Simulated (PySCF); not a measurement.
33S chemical shifts

How the numbers were obtained: shieldings: GIAO PBE0/pcSseg-1, GFN2-xTB geometry, in PySCF 2.14 (one conformer, in vacuum, relativity neglected, fast rotation and ring inversion assumed for equivalent nuclei).

Shieldings were converted by a linear fit to measured shifts: 33S: δ = 158.28 − 0.937σ (rms 33.3 ppm, 20 shifts vs sulfate, solution or neat liquid). A few per cent of atoms miss by over 2 rms, more outside the fitted compound classes.

Task: Give the 33S shifts of `C/C=C\[P@H](=S)CP`, `C[C@@H]1[C@@H](C)P1(P)=S`, `C=Cc1cc(S[SiH2]N)n[nH]1`.

Result: 
```
                compound             environment  δ (ppm)
       C/C=C\[P@H](=S)CP      sulfur bonded to P     -559
C[C@@H]1[C@@H](C)P1(P)=S      sulfur bonded to P     -528
 C=Cc1cc(S[SiH2]N)n[nH]1  sulfur bonded to C, Si     -437
```

Task: Match the shifts 12, -172, -465, -506, -549 ppm to `S=[PH]1CCPCC1`, `CS[Si@@H](O[SiH3])c1ccco1`, `CC(C)(C)S(=O)(=O)O`, `CS[Si@@H](CC#N)[SiH2]N`, `C=Nc1cc2occc2s1`.

Result: 12: CC(C)(C)S(=O)(=O)O (sulfonyl sulfur); -172: C=Nc1cc2occc2s1 (aromatic ring sulfur); -465: CS[Si@@H](O[SiH3])c1ccco1 (sulfur bonded to C, Si); -506: CS[Si@@H](CC#N)[SiH2]N (sulfur bonded to C, Si); -549: S=[PH]1CCPCC1 (sulfur bonded to P).

Run times: 8 timed runs behind this (PBE0/pcSseg-1 NMR shielding; inputs of 15 to 20 atoms) needed 31 s to 2.6 min of wall time each (median 52 s), on one thread of various Arm Neoverse and Intel Xeon processors (where recorded). Some hosts were shared with other jobs.
